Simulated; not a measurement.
Values are calculated unless marked as measured or tabulated.
Trend from Tl to U: ionisation energy by Delta-SCF between NIST ground configurations, and size. Code: a radial shooting solver on a logarithmic mesh with Libxc functionals. Model: scalar-relativistic Kohn-Sham, SCAN, spin-unpolarised, spherical densities, finite nucleus; meta-GGA in the generalised Kohn-Sham scheme; Fermi nuclear charge, rms radius of each element as measured or else 0.836 A^(1/3) + 0.57 fm.

species	configuration	IE (eV)	NIST (eV)	kind	outermost	<r> outermost (bohr)	r at 0.001 e/bohr^3 (bohr)
Tl	[Hg] 6p1	5.132	6.108	exp.	6p	3.67	4.55
Pb	[Hg] 6p2	6.717	7.417	exp.	6p	3.30	4.74
Bi	[Hg] 6p3	8.045	7.286	exp.	6p	3.04	4.79
Po	[Hg] 6p4	9.387	8.418	exp.	6p	2.80	4.72
At	[Hg] 6p5	10.749	9.318	exp.	6p	2.61	4.64
Rn	[Rn]	12.103	10.749	exp.	6p	2.46	4.55
Ra	[Rn] 7s2	5.429	5.278	exp.	7s	4.78	5.54
Ac	[Rn] 6d1 7s2	5.028	5.380	exp.	7s	4.33	5.55
Th	[Rn] 6d2 7s2	6.194	6.307	exp.	7s	4.01	5.45
U	[Rn] 5f3 6d1 7s2	5.394	6.194	exp.	7s	3.99	5.34

Reference values: NIST Atomic Spectra Database (exp. = measured, semi-emp. = semi-empirical, theory = theoretical value adopted there). Spin polarisation and multiplet splitting are left out, so open shells lie too high by an amount that depends on their filling. Spin-orbit splitting is averaged out at the scalar-relativistic level.

Beside tabulated values, note that spin-unpolarised runs miss the spin-polarisation part of the exchange energy of open shells, and scalar-relativistic runs lack spin-orbit coupling.

Cost: 20 timed runs behind this took 0.14 to 0.78 s of wall time each (median 0.17 s), on one thread (processor not recorded).
